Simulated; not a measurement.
Values are calculated unless marked as measured or tabulated.
No57+, configuration [Ar] 3d10 4s2 4p5 4d9 5s1 (not the ground configuration). Code: a radial shooting solver on a logarithmic mesh with Libxc functionals. Model: scalar-relativistic Kohn-Sham, r2SCAN, spin-polarised, spherical densities, finite nucleus; open shells are filled with parallel spins first (spin-orbit coupling, left out, can overturn this in heavy ions); meta-GGA in the generalised Kohn-Sham scheme; Fermi nuclear charge, rms radius 5.9 fm (estimated from 0.836 A^(1/3) + 0.57 fm).

Normalised radial functions P(r) = r R(r), r in bohr:

```
   r/bohr * 4p up, o 4p down (the largest magnitude, 2.27, reaches the edge; | marks zero, & curves that meet)
 0.001054                             &
 0.001362                             &
 0.001745                             |&
 0.002254                             |&
 0.002911                             |&
 0.003731                             | &
 0.004819                             | &
 0.006225                             |  &
 0.008042                             |    &
  0.01031                             |      &
  0.01331                             |        &
   0.0172                             |          &
  0.02204                             |           &
  0.02846                             |           &
  0.03677                             |        &
  0.04712                             |  &
  0.06086                        &    |
  0.07862               &             |
   0.1007            &                |
   0.1301                   &         |
   0.1681                             |     &
   0.2154                             |                     &
   0.2783                             |                          &
   0.3595                             |                  &
   0.4606                             |        &
    0.595                             | &
   0.7686                             &
    0.985                             &
    1.272                             &
```

4p up: eigenvalue -4213.7 eV, 2 radial nodes at r = 0.0525, 0.154 bohr, <r> = 0.272 bohr, 90 % of the charge inside 0.389 bohr. 4p down: eigenvalue -4201.9 eV, 2 radial nodes at r = 0.0525, 0.153 bohr, <r> = 0.272 bohr, 90 % of the charge inside 0.389 bohr.

Time and hardware: the calculation behind this took 0.22 s (wall time) on one thread (processor not recorded).
